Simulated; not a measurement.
The numbers below are computed, except where a source is named.
Species: Ts. Configuration: [Rn] 5f14 6d9.5 7s2 7p5.5 (fractional occupations, a model configuration). Level of theory: Dirac Kohn-Sham, BLYP, spin-unpolarised, spherical densities, finite nucleus; open shells fill j = l - 1/2 first; Fermi nuclear charge, rms radius 6.13 fm (estimated from 0.836 A^(1/3) + 0.57 fm) (a radial shooting solver on a logarithmic mesh with Libxc functionals).

X-ray form factor f0, the Fourier transform of the density (f0(0) = 117):

sin(theta)/lambda (1/angstrom)  f0 (electrons)
0.05                                   115.254
0.1                                    110.876
0.15                                   105.396
0.2                                     99.776
0.25                                    94.382
0.3                                     89.318
0.4                                     80.235
0.5                                     72.455
0.6                                     65.798
0.8                                     55.152
1                                       47.200
1.25                                    39.943
1.5                                     34.641
2                                       26.854

Timing: the run behind this needed 0.24 s (wall time) on one thread (processor not recorded).
